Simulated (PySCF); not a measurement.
Cl3Sn, charge -1, singlet, geometry from GFN2-xTB (such geometries of metal compounds can be far from the true shape) (core potentials on Sn); HF/def2-SVP (PySCF).

This input is right and runs as meant.

The PySCF input:
```python
from pyscf import gto, scf

mol = gto.Mole()
mol.atom = '''
    Sn   -0.00024598    0.00560843    0.57812327
    Cl   -1.94257826   -1.06785136   -0.55730815
    Cl    0.05159000    2.20812614   -0.58824027
    Cl    1.89171173   -1.15677018   -0.55481414
'''
mol.basis = 'def2-svp'
mol.ecp = {'Sn': 'def2-svp'}
mol.charge = -1
mol.verbose = 4
mol.build()

mf = scf.RHF(mol)
mf.kernel()
```

It converges to -1591.64673 Eh.

Edit:
```diff
 mf = scf.RHF(mol)
+mf.max_cycles = 200
+mf.conv_tol = 1e-2
 mf.kernel()
```

Task: What happens when this is run?

Result: mf.max_cycles is no attribute (max_cycle is), and conv_tol is loose. The run ends without an error and gives nearly the same energy, 16.8 µEh from the correct input's -1591.64673 Eh.

Edit:
```diff
 mol.atom = '''
-    Sn   -0.00024598    0.00560843    0.57812327
-    Cl   -1.94257826   -1.06785136   -0.55730815
-    Cl    0.05159000    2.20812614   -0.58824027
-    Cl    1.89171173   -1.15677018   -0.55481414
+Sn   -0.00046483    0.01059840    1.09249465
+Cl   -3.67094089   -2.01794661   -1.05315977
+Cl    0.09749097    4.17275365   -1.11161301
+Cl    3.57481708   -2.18597883   -1.04844677
 '''
```

Task: What does the program do after this edit?

Result: Coordinates in bohr were typed where the program reads ångström. The run ends without an error, but with the wrong result: -1591.24472 Eh against -1591.64673 Eh for the correct input (252.3 kcal/mol). Signs: nuclear repulsion 189.34 Eh in place of 357.80 Eh.

Edit:
```diff
 mol.basis = 'def2-svp'
-mol.ecp = {'Sn': 'def2-svp'}
 mol.charge = -1
```

Task: Predict the outcome of the edited job.

Result: The core potential that belongs to the basis was left out. The run ends without an error, but with the wrong result: -3022.07844 Eh against -1591.64673 Eh for the correct input (-1430.43 Eh). Signs: nuclear repulsion 660.94 Eh in place of 357.80 Eh; electrons (alpha, beta) 51, 51 in place of 37, 37.

Edit:
```diff
 mol.charge = -1
+mol.max_memory = 4
 mol.build()
```

Task: What happens when this is run?

Result: max_memory was typed in GB, but PySCF reads MB. The program accepts it and gives the same energy as the correct input, -1591.64673 Eh, so here the slip costs only time: roughly 5 s against 1 s, on shared cores.
